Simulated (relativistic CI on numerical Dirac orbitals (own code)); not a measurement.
**Ts XC: q coefficients and field-shift factors**

Computed by Dirac-Coulomb-Breit CI, orbitals from a KLI potential per configuration, derivatives by finite differences, unscaled Slater integrals, QED left out (own radial code, finite nucleus).

Configurations in the expansion (outside the closed core [Ne] 3s2): 3p⁶3d¹⁰, 3p⁶3d⁹4s, 3p⁶3d⁹4p, 3p⁶3d⁹4d, 3p⁶3d⁸4s², 3p⁵3d¹⁰4s, 3p⁶3d⁹4f, 3p⁶3d⁸4s4p. Levels of other configurations are missing.

With x = (α/α₀)² − 1 an excitation energy changes as ω = ω₀ + qx; K = 2q/ω₀ is the relative enhancement. Terms are leading LS components, so labels can repeat. The field-shift factor is F = δν/δ⟨r²⟩ for the transition from the lowest level.

Lowest level 3p⁶3d¹⁰ ¹S0.

```tsv
Level	ω₀ (cm⁻¹)	q (cm⁻¹)	K	F (GHz/fm²)
3p⁶3d⁹4s ³D3	33719065	-2.292e+07	-1.36	209000
3p⁶3d⁹4s ¹D2	33756589	-2.289e+07	-1.36	209000
3p⁶3d⁹4p ³P°2	35497010	-2.311e+07	-1.3	61300
3p⁶3d⁹4p ³F°3	35509026	-2.311e+07	-1.3	61200
3p⁶3d⁹4s ³D1	38408150	-1.801e+07	-0.938	212000
3p⁶3d⁹4s ³D2	38424712	-1.8e+07	-0.937	211000
3p⁶3d⁹4p ³F°2	40172505	-1.822e+07	-0.907	63200
3p⁶3d⁹4p ³D°1	40243019	-1.816e+07	-0.903	63100
3p⁵3d¹⁰4s ³P°2	44306947	-1.719e+07	-0.776	211000
3p⁵3d¹⁰4s ¹P°1	44363441	-1.709e+07	-0.77	210000
3p⁶3d⁹4p ³F°4	45943548	-3.392e+06	-0.148	5940
3p⁶3d⁹4p ¹D°2	45992837	-3.498e+06	-0.152	7670
3p⁶3d⁹4p ¹P°1	46019835	-3.537e+06	-0.154	8320
3p⁶3d⁹4p ³D°3	46024203	-3.38e+06	-0.147	5940
3p⁶3d⁹4d ³P1	48330535	-3.09e+06	-0.128	6330
3p⁶3d⁹4d ³G4	48366967	-3.11e+06	-0.129	6320
3p⁶3d⁹4d ³D2	48406426	-3.094e+06	-0.128	6330
3p⁶3d⁹4d ³F3	48434542	-3.095e+06	-0.128	6330
3p⁶3d⁹4d ¹P1	50114740	-1.142e+06	-0.0456	6900
3p⁶3d⁹4d ³G5	50129791	-1.147e+06	-0.0458	6900
3p⁶3d⁹4d ³D3	50201267	-1.134e+06	-0.0452	6910
3p⁶3d⁹4d ¹D2	50224461	-1.126e+06	-0.0448	6910
3p⁶3d⁹4d ³F4	50226639	-1.134e+06	-0.0452	6910
```

At this charge energies of transitions that change n are usually good to better than 1 %, and those within a shell (Δn = 0) to a few per cent.
